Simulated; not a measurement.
Isolated molecules relaxed with PBE0-D4/def2-TZVP; ΔE leaves out vibrations. CCSD(T)/CBS is the MP2 limit (def2-TZVPP, def2-QZVPP) plus CCSD(T) − MP2 in def2-TZVPP, frozen cores. Functionals use def2-TZVPP. B3LYP here is the variant with VWN-RPA as its local correlation; programs differ in this. HSE06 is defined as in plane-wave codes. Scalar relativity is left out up to krypton. Each species was taken in one conformer, which may not be the lowest.

Reaction (redistribution): `C[N](C)[Zn][NH2]` + `O[CH2][Zn][F]` → `C[N](C)[Zn][F]` + `[NH2][Zn][CH2]O`

```tsv
level	ΔE (kJ/mol)	difference from CCSD(T)/CBS
r2SCAN-D4	14.7	7.9
r2SCANh-D4	12.8	6.0
HSE06-D4	11.7	4.9
BHLYP-D4	7.8	1.0
ωB97X-V	7.8	1.0
B2PLYP	10.2	3.4
PBE-QIDH	7.1	0.3
BLYP	17.3	10.5
r2SCAN	14.5	7.7
B3LYP	12.7	5.9
r2SCAN0	10.1	3.3
HSE06	11.3	4.5
CAM-B3LYP	9.6	2.8
HF/def2-TZVPP	0.7	-6.1
HF/def2-QZVPP	-0.1	-6.9
SCS-MP2/def2-QZVPP	5.5	-1.3
CCSD(T)/CBS	6.8	0
```

Largest T1 diagnostic among the species: 0.016.

In def2-TZVPP, CCSD(T) changes the Hartree–Fock value by +6.1 kJ/mol (the triples alone add +1.5 kJ/mol) and MP2 by +6.1 kJ/mol. From PBE to PBE0 (25 % exact exchange), in def2-TZVPP and without D4, ΔE moves by −5.8 kJ/mol.

CCSD(T)/CBS has its own doubt, a few kJ/mol, so smaller differences from it don't rank the levels.

Wall times of runs on species here (7 to 13 atoms): BHLYP-D4/def2-TZVPP single point (4 runs), 1.6 to 7.5 s each; r2SCAN-D4/def2-TZVPP single point (4 runs), 2.6 to 9 s each; wB97X-V/def2-TZVPP single point (4 runs), 4.4 to 17 s each; PBE0-D4/def2-TZVP vibrational analysis (4 runs), 55 s to 5.4 min each. They ran on 4 threads of Arm Neoverse V1 or Arm Neoverse V2. The hosts were shared, and the program was a development build.
